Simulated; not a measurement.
A set of 12 reactions (ligand exchange), with CCSD(T)/CBS values in kJ/mol:

```tsv
reaction	ΔE
`[AlH2][O][SiH3]` + H–F → `[F][AlH2]` + `O[SiH3]`	-23.5
`O[SiH2][GeH2][OH]` + H–F → `O[SiH2][GeH2][F]` + H₂O	-36.3
`B[NH][AlH][Cl]` + `C=CNC` → `BN(C)C=C` + `[NH2][AlH][Cl]`	-41.1
`O[SiH](F)[Si](O)(O)O` + H₂S → `O[SiH](F)S` + `O[SiH](O)O`	-88.4
`C[SiH2]CB(F)F` + `OCO` → `C[SiH2]OCO` + `CB(F)F`	-82.3
`ClB(Cl)[SiH2][GeH3]` + `[CH3][Al]([OH])[F]` → `[CH3][Al]([F])[O][GeH3]` + `[SiH3]B(Cl)Cl`	-7.5
`C[SiH](O)O` + PH₃ → `C[SiH](O)P` + H₂O	92.1
`[SiH3][SiH2]B[CH]([GaH2])[GeH3]` + NH₃ → `NB[SiH2][SiH3]` + `[GaH2][CH2][GeH3]`	-69.7
`[SiH3]C1=CN1` + `OC(O)=S` → `OC(=S)O[SiH3]` + `C1=CN1`	-64.6
`[NH2][In]([SH])[O][SiH3]` + `B[SiH2]CS` → `B[SiH2]CS[SiH3]` + `[NH2][In]([OH])[SH]`	53.2
`[CH3][Al]([Cl])[SiH](O)F` + H₂Te → `O[SiH](F)[TeH]` + `[CH3][AlH][Cl]`	-75.1
`CO[SiH](O)O[SiH2]O` + `[SiH3][SiH2]S` → `O[SiH2]S[SiH2][SiH3]` + `CO[SiH](O)O`	58.3
```

Calculated with an electronic-structure code (gas phase, PBE0-D4/def2-TZVP geometries, no zero-point term in ΔE). CBS: MP2 limit from def2 TZ/QZ plus the TZ coupled-cluster correction, frozen cores. This one scheme is used for every species. DFT in def2-TZVPP. B3LYP here is the variant with VWN-RPA as its local correlation; programs differ in this. Elements past krypton have def2 core potentials. For Ga, Ge, In, Te outer-core shells are correlated without core-valence functions, which leaves a few kJ/mol of doubt a bond. Scalar relativity is left out up to krypton. Each species was taken in one conformer, which may not be the lowest. Close contacts that the SMILES don't draw, and that count in the energies: H···Al 1.99 Å in `B[NH][AlH][Cl]`; H···Ga 1.97 Å in `[SiH3][SiH2]B[CH]([GaH2])[GeH3]`.

Task: Give the mean, mean absolute and largest difference (level minus CCSD(T)/CBS, kJ/mol) for: r2SCAN-D4, PBE0-D4, B3LYP-D4, ωB97X-V, B2PLYP, PBE, HF/def2-TZVPP, MP2/def2-TZVPP, CCSD/def2-TZVPP, CCSD(T)/def2-TZVPP, HF/def2-QZVPP, HF/CBS(def2), MP2/CBS(def2), CCSD/CBS(def2). (An estimate is asked.)

Result: The calculation gave: 
| level | mean | mean absolute | largest |
| --- | --- | --- | --- |
| r2SCAN-D4 | 0.0 | 4.2 | 10.7 |
| PBE0-D4 | 1.4 | 7.7 | -12.2 |
| B3LYP-D4 | -0.3 | 4.8 | -15.0 |
| ωB97X-V | -1.1 | 4.7 | -17.0 |
| B2PLYP | -2.5 | 6.7 | -30.9 |
| PBE | -0.1 | 12.8 | -20.6 |
| HF/def2-TZVPP | -6.2 | 18.5 | -70.8 |
| MP2/def2-TZVPP | -1.0 | 3.4 | -7.9 |
| CCSD/def2-TZVPP | 0.7 | 5.0 | -13.1 |
| CCSD(T)/def2-TZVPP | 1.2 | 2.7 | 6.5 |
| HF/def2-QZVPP | -6.4 | 19.5 | -71.8 |
| HF/CBS(def2) | -6.5 | 19.6 | -72.0 |
| MP2/CBS(def2) | -2.2 | 3.6 | -13.6 |
| CCSD/CBS(def2) | -0.6 | 2.6 | -10.4 |

The largest T1 diagnostic in the set is 0.016, for `OC(O)=S` (customary mark 0.02).

CCSD(T)/CBS is a level of theory with its own doubt, and the functionals carry their triple-zeta basis error, so these figures describe this set and don't rank the functionals.

Wall-clock times of runs on species here (2 to 18 atoms): PBE0-D4/def2-TZVPP single point (46 runs), 0.15 to 15 s each on 2 to 4 threads, plus one NVIDIA H100 GPU for 5 of the runs; r2SCAN-D4/def2-TZVPP single point (46 runs), 0.45 to 23 s each on 2 to 4 threads, plus one NVIDIA H100 GPU for 5 of the runs; CCSD(T)/def2-QZVPP single point (8 runs), 0.75 to 10 s each on 2 to 4 threads, plus one NVIDIA H100 GPU for one of the runs; MP2/def2-QZVPP single point (38 runs), 3.2 to 38 s each on 2 to 4 threads, plus one NVIDIA H100 GPU for 6 of the runs; PBE0-D4/def2-TZVP relaxation (46 runs), 0.6 s to 2.4 min each on 2 to 4 threads, plus one NVIDIA H100 GPU for 6 of the runs; PBE0-D4/def2-TZVP vibrational analysis (31 runs), 0.8 s to 3.8 min each on 2 to 4 threads. They ran on various AMD EPYC, Arm Neoverse and Intel Xeon processors (where recorded). Some hosts and some GPUs were shared, so the times are rough. The program was a development build.
